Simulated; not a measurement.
Exchange energies: the exact (Fock) value of the Kohn-Sham orbitals and density-functional approximations, as 100 (|E| - |E exact|)/|E exact|, negative where the magnitude is too small. Species: Sb [Kr] 4d10 5s2 5p3; Se4+ [Ar] 3d10 4s2; Re+ [Xe] 4f14 5d5 6s1; No [Rn] 5f14 7s2; Xe3+ [Kr] 4d10 5s2 5p3. All-electron calculation, non-relativistic Kohn-Sham, PBE, spin-polarised, spherical densities, point nucleus. Program: a radial shooting solver on a logarithmic mesh with Libxc functionals. Every spin shell is full or empty, so the densities are truly spherical. Functionals are evaluated on that one density, not self-consistently.

functional	Sb	Se4+	Re+	No	Xe3+
exact (hartree)	-163.751	-84.0822	-309.850	-511.719	-178.151
LDA	-4.82	-5.62	-3.82	-3.36	-4.73
B88	+0.01	+0.17	+0.17	+0.09	+0.01
RPBE	-0.25	-0.03	-0.12	-0.19	-0.25
PW91	-0.02	+0.12	+0.15	+0.08	-0.02
AM05	-4.50	-5.13	-3.61	-3.20	-4.42
SOGGA	-2.27	-2.51	-1.75	-1.59	-2.23
B86b	-0.01	+0.18	+0.11	+0.02	-0.02
G96	+0.34	+0.42	+0.56	+0.52	+0.35
TPSS	-0.30	+0.02	-0.31	-0.45	-0.32
Tao-Mo	-0.82	-0.56	-0.74	-0.79	-0.83
MVS	+0.07	+0.07	+0.14	+0.05	+0.06

Timing: 5 timed runs behind this took 0.26 to 0.53 s of wall time each (median 0.32 s), on one thread (processor not recorded).
